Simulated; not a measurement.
Neutral nobelium, configuration [Rn] 5f14 7s2 (the NIST ground configuration). Calculated with a radial shooting solver on a logarithmic mesh with Libxc functionals: Dirac Kohn-Sham, Slater X-alpha with alpha = 0.924, spin-unpolarised, spherical densities, finite nucleus; Fermi nuclear charge, rms radius 5.9 fm (estimated from 0.836 A^(1/3) + 0.57 fm).

Normalised radial functions P(r) = r R(r) (large component), r in bohr:

| r | 6p1/2 | 6p3/2 |
|---|---|---|
| 0.001771 | 0.0339 | 0.0049 |
| 0.002862 | 0.0519 | 0.0113 |
| 0.004625 | 0.0802 | 0.0250 |
| 0.007475 | 0.1222 | 0.0523 |
| 0.01208 | 0.1733 | 0.0985 |
| 0.01952 | 0.2029 | 0.1544 |
| 0.03155 | 0.1350 | 0.1655 |
| 0.05099 | -0.0918 | 0.0328 |
| 0.08174 | -0.2773 | -0.1985 |
| 0.1321 | 0.0215 | -0.1243 |
| 0.2135 | 0.3790 | 0.2981 |
| 0.345 | -0.2687 | -0.0101 |
| 0.5575 | -0.3702 | -0.4591 |
| 0.901 | 0.7837 | 0.3931 |
| 1.456 | 0.9032 | 0.9182 |
| 2.353 | 0.2907 | 0.4800 |
| 3.803 | 0.0284 | 0.0898 |
| 6.146 | 0.0005 | 0.0045 |
| 9.932 | 0.0000 | 0.0000 |

6p1/2: eigenvalue -41.880 eV, 4 radial nodes at r = 0.0433, 0.130, 0.298, 0.657 bohr, <r> = 1.33 bohr, 90 % of the charge inside 1.92 bohr. 6p3/2: eigenvalue -24.607 eV, 4 radial nodes at r = 0.0546, 0.152, 0.343, 0.758 bohr, <r> = 1.62 bohr, 90 % of the charge inside 2.37 bohr.

The calculation behind this took 0.22 s of wall time on one thread (processor not recorded).
